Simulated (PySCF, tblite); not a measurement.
Isomers of C6H9NO2Si. Computed values, GFN2-xTB/tblite, gas phase, harmonic and unscaled. This tight-binding method is rough: wavenumbers can miss measured ones by several per cent, in bad cases by 10 to 20. Modes of hydrogen on silicon can be 10 to 20 % off. One conformer each.

Electronic energies: PBE0/pcSseg-1 single points on the GFN2-xTB geometries (PySCF, gas phase).

```tsv
SMILES	electronic energy, lowest = 0 (kJ/mol)
C=C(C#N)C[SiH2]C(=O)OC	174.3
C/N=C/[C@@H]([SiH3])C(=C=O)C=O	261.3
CC(=O)O[Si@H]1C[C@@H](C#N)C1	0.0
C=C[C@H](O[SiH2]C#N)C(C)=O	116.7
```

Problem. How do GFN2-xTB zero-point energies change the relative energies?

Solution. 
```json
{"SMILES": "CC(=O)O[Si@H]1C[C@@H](C#N)C1", "ZPE (kJ/mol)": "365.8", "of it from modes above 1550 cm⁻¹": "183.6", "electronic (kJ/mol)": "0.0", "with ZPE, lowest = 0 (kJ/mol)": "0.0", "lowest mode (cm⁻¹)": "27", "rings": "1"}
{"SMILES": "C=C[C@H](O[SiH2]C#N)C(C)=O", "ZPE (kJ/mol)": "354.1", "of it from modes above 1550 cm⁻¹": "189.7", "electronic (kJ/mol)": "116.7", "with ZPE, lowest = 0 (kJ/mol)": "104.9", "lowest mode (cm⁻¹)": "34", "rings": "0"}
{"SMILES": "C=C(C#N)C[SiH2]C(=O)OC", "ZPE (kJ/mol)": "350.8", "of it from modes above 1550 cm⁻¹": "188.6", "electronic (kJ/mol)": "174.3", "with ZPE, lowest = 0 (kJ/mol)": "159.3", "lowest mode (cm⁻¹)": "10", "rings": "0"}
{"SMILES": "C/N=C/[C@@H]([SiH3])C(=C=O)C=O", "ZPE (kJ/mol)": "348.4", "of it from modes above 1550 cm⁻¹": "179.0", "electronic (kJ/mol)": "261.3", "with ZPE, lowest = 0 (kJ/mol)": "243.9", "lowest mode (cm⁻¹)": "21", "rings": "0"}
```

The zero-point energies span 17.4 kJ/mol, from `C/N=C/[C@@H]([SiH3])C(=C=O)C=O` to `CC(=O)O[Si@H]1C[C@@H](C#N)C1`. The order is unchanged.

Problem. And how do the electronic energies of GFN2-xTB itself compare?

Solution. `CC(=O)O[Si@H]1C[C@@H](C#N)C1` 0.0; `C=C[C@H](O[SiH2]C#N)C(C)=O` 95.4; `C=C(C#N)C[SiH2]C(=O)OC` 202.9; `C/N=C/[C@@H]([SiH3])C(=C=O)C=O` 174.4 kJ/mol, lowest = 0. Against the energies above, taken from the same isomer `CC(=O)O[Si@H]1C[C@@H](C#N)C1`, the largest difference is 86.9 kJ/mol.

Wall-clock times with 19 atoms in the input: PBE0/pcSseg-1 NMR shielding in PySCF (4 runs), 45 s to 1.8 min each. They ran on one thread of various Arm Neoverse and Intel Xeon processors. The hosts were shared, so the times are rough.
